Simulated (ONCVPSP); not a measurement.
## Transferability test, ONCV potential for lanthanum

- Element: La
- Generator: ONCVPSP 4.0.1
- Type: optimised norm-conserving Vanderbilt (ONCV)
- Functional: PBEsol
- Relativity: fully relativistic
- Frozen core: [Kr] 4d10
- Valence charge: 11
- Reference configuration: 5s2 5p6 5d1 6s1.75 (charge +0.25)
- Partial waves: 5s+6s: rc 2.40 bohr, ncon 4, nbas 8, qcut 3.8 1/bohr, 2 projectors; 5p: rc 3.05 bohr, ncon 4, nbas 7, qcut 4.4 1/bohr, 2 projectors, debl 3 Ha; 5d: rc 3.45 bohr, ncon 3, nbas 7, qcut 5.1 1/bohr, 2 projectors, debl 3.9 Ha; f scattering state at 0.02 Ha: rc 2.40 bohr, ncon 3, nbas 7, qcut 5.2 1/bohr, local
- Local potential: the f channel
- Core correction: none

Open shells are filled in proportion to 2j + 1.

In the f channel the program set the typed energies aside and used -0.207 Ha (j = l + 1/2; the other j can differ).

Energies are relative to the spin-unpolarised reference configuration 5s2 5p6 5d1 6s1.75; without spin polarisation the order of configurations can differ from experiment. Not all tests gave a result: 1 of 4 tests not solved or not reliable. The f channel is local and has no spin–orbit splitting in the pseudo-atom.

```tsv
valence configuration	charge	ΔE all-electron (eV)	error AE − PS (meV)
5s2 5p6 5d1 6s2	0	-1.065	-0.5
5s2 5p6 5d1 6s1	+1	4.934	+1.4
5s2 5p6 5d1 6s0	+2	15.780	+2.4
```

Levels in the configuration 5s2 5p6 5d1 6s1:

| level | all-electron (eV) | pseudo (eV) |
| --- | --- | --- |
| 5s j=1/2 | -44.736 | -44.749 |
| 5p j=3/2 | -27.433 | -27.439 |
| 5p j=1/2 | -29.969 | -29.978 |
| 5d j=5/2 | -8.439 | -8.437 |
| 5d j=3/2 | -8.654 | -8.652 |
| 6s j=1/2 | -8.371 | -8.369 |

Note: ghosts flagged at negative energy: s at -52.7 eV, p3/2 at -31.4 eV, p1/2 at -50.3 eV; GHOST(+) flagged for d3/2 at 101.0 eV, d5/2 at 101.1 eV. A true bound ghost makes a file unfit for plane-wave use.

Timing: the ONCVPSP run behind this needed 7.7 s on one thread (processor not recorded).
